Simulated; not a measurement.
Spin states of [InCl2]+ ([Cl][In+][Cl]). Each multiplicity (1, 3) was relaxed separately from this start (or a copy with other small noise):

```xyz
3

In    -0.0042     0.0003    -0.0023
Cl     1.6203     0.3941    -1.5717
Cl    -1.6161    -0.3944     1.5740
```

Charge 1. Energies are electronic, without zero-point terms. Only these multiplicities were tried. The multiplicity alone is fixed; the spatial state is the one that the search reached.

Problem. Which multiplicity is lowest with PBE/def2-TZVP with def2 ECPs (unrestricted), and by how much?

Solution. Singlet < triplet. The singlet lies lowest; the triplet follows 48.0 kcal/mol above it.

```csv
state,ΔE (kcal/mol),<S²>,point group,bonding,Hessian
singlet,0.0,0.00,D∞h,"same bonds, linear",minimum
triplet,48.0,2.00,C2v,"same bonds, bent, 70°, with the ligands Cl···Cl only 2.82 Å apart",minimum
```

- singlet: distances In1–Cl2 2.224 Å, In1–Cl3 2.224 Å; angles at In1 180°.
- triplet: distances In1–Cl2 2.467 Å, In1–Cl3 2.467 Å; angles at In1 70°.

Spin–orbit coupling is left out, which matters for heavy atoms.
